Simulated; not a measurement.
Reaction (ligand exchange at a Ge–C bond): `C[CH](Cl)[GeH2][F]` + H₂S → `[F][GeH2][SH]` + `CCCl`

Calculated with an electronic-structure code (gas phase, PBE0-D4/def2-TZVP geometries, no zero-point term in ΔE). CCSD(T)/CBS adds triple-zeta CCSD(T) − MP2 to the extrapolated MP2 energy (def2 sets, frozen cores). This one scheme is used for every species. Functionals use def2-TZVPP. For Ge outer-core shells are correlated without core-valence functions, which leaves a few kJ/mol of doubt a bond. Scalar relativity is left out up to krypton. Each species was taken in one conformer, which may not be the lowest.

`C[CH](Cl)[GeH2][F]`:

Cartesian coordinates in Å:
```
C -0.118 -1.433 -0.144
C 0.235 -0.062 -0.667
Cl -0.821 0.401 -2.048
Ge -0.005 1.380 0.640
F 0.997 0.953 2.009
H 0.003 -2.191 -0.921
H -1.150 -1.470 0.211
H 0.542 -1.684 0.691
H 1.254 -0.039 -1.054
H 0.512 2.728 0.127
H -1.449 1.417 1.156
```

H₂S:

Z-matrix (Å, degrees):
```
S
H 1 1.341
H 1 1.341 2 92.3
```

`[F][GeH2][SH]`:

Z-matrix (Å, degrees):
```
Ge
S 1 2.200
F 1 1.741 2 109.3
H 1 1.532 2 112.0 3 -116.0
H 1 1.530 2 107.9 3 115.4
H 2 1.343 1 94.0 3 77.5
```

`CCCl`:

Z-matrix (Å, degrees):
```
C
C 1 1.507
H 1 1.091 2 111.0
H 1 1.094 2 109.6 3 119.7
H 1 1.091 2 111.0 3 -120.6
Cl 2 1.788 1 111.4 3 60.3
H 2 1.089 1 111.9 3 179.1
H 2 1.089 1 111.9 3 -58.5
```

**Question.** Is it downhill or uphill in electronic energy at CCSD(T)/CBS, and by how much? (An estimate is asked.)

**Answer.** The calculation gave: Downhill: ΔE = -62.0 kJ/mol.

**Question.** What do these levels give: PBE0, HF/def2-TZVPP, SCS-MP2/def2-TZVPP, CCSD/def2-TZVPP, CCSD(T)/def2-TZVPP, SCS-MP2/def2-QZVPP? (Estimate.)

**Answer.** Computed: PBE0 -74.5, HF/def2-TZVPP -81.1, SCS-MP2/def2-TZVPP -64.6, CCSD/def2-TZVPP -64.0, CCSD(T)/def2-TZVPP -62.5, SCS-MP2/def2-QZVPP -64.9 kJ/mol.

Largest T1 diagnostic among the species: 0.012.

The D4 term adds +6.6 kJ/mol with B3LYP and +3.8 kJ/mol with PBE0; it sums over pairs of atoms, weighted by their polarisabilities, and B3LYP, whose exchange is more repulsive, gets the larger term. In def2-TZVPP, CCSD(T) changes the Hartree–Fock value by +18.6 kJ/mol (the triples alone add +1.5 kJ/mol) and MP2 changes it by +18.1 kJ/mol.

B3LYP here is the variant with VWN-RPA as its local correlation; programs differ in this.

Wall times of runs on species here (3 to 11 atoms): PBE0-D4/def2-TZVPP single point (4 runs), 0.25 to 6.5 s each on 2 threads; CCSD(T)/def2-QZVPP single point, 8 s on 2 threads; MP2/def2-QZVPP single point (3 runs), 6 to 12 s each on 2 threads, plus one NVIDIA H100 GPU for one of the runs; PBE0-D4/def2-TZVP relaxation (4 runs), 0.6 to 16 s each on 2 threads, plus one NVIDIA H100 GPU for one of the runs; CCSD(T)/def2-TZVPP single point (4 runs), 0.3 to 29 s each on 2 threads, plus one NVIDIA H100 GPU for one of the runs; PBE0-D4/def2-TZVP vibrational analysis (3 runs), 2.9 to 66 s each on 2 threads. They ran on AMD EPYC 7R13 or Arm Neoverse V1 (where recorded). Some hosts and some GPUs were shared with other jobs. The program was a development build.
